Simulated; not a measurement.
C₃H₁₀OSi (`CC(C)[SiH2]O`). The species carries charge 0 and has multiplicity 1.

```xyz
15

C    -0.210    0.124    1.618
C     0.410   -0.373    0.314
C    -0.465   -1.434   -0.350
Si    0.770    1.043   -0.862
O    -0.605    1.839   -1.321
H    -1.168    0.617    1.434
H    -0.396   -0.707    2.306
H     0.436    0.841    2.130
H     1.388   -0.821    0.538
H    -1.452   -1.029   -0.599
H    -0.019   -1.819   -1.271
H    -0.631   -2.284    0.319
H     1.474    0.505   -2.065
H     1.616    2.067   -0.197
H    -1.148    1.431   -1.994
```

(1) What are the harmonic wavenumbers in cm⁻¹ at PBE0-D4/def2-TZVP (finite differences of forces, unscaled)? (Estimate.)

(2) Is this a minimum?

(3) Give the ideal-gas thermochemistry at 298.15 K and 1 bar (rigid rotor, harmonic oscillator; point group C1, symmetry number 1).

## Answers

(1) The program gave: 70, 145, 152, 222, 225, 247, 328, 440, 600, 611, 730, 840, 878, 904, 916, 924, 950, 987, 1024, 1114, 1189, 1266, 1317, 1391, 1412, 1478, 1489, 1498, 1502, 2179, 2228, 3012, 3029, 3033, 3093, 3099, 3107, 3116, 3935.

(2) Yes, all 39 modes are real.

(3) Zero-point energy 327.1 kJ/mol; H(298) − E = 350.6 kJ/mol; entropy 359.0 J/(mol·K), of which translation 165.0, rotation 111.7, vibration 82.3; G(298) − E = 243.6 kJ/mol. Modes under 100 cm⁻¹ are hindered rotations or soft bends, so the harmonic entropy is rough.

Wall-clock times of runs on this molecule (15 atoms): PBE0-D4/def2-TZVP relaxation, 35 s; PBE0-D4/def2-TZVP vibrational analysis, 3.4 min. They ran on 4 threads of Arm Neoverse V2. The hosts were shared, so the times are rough. The program was a development build.
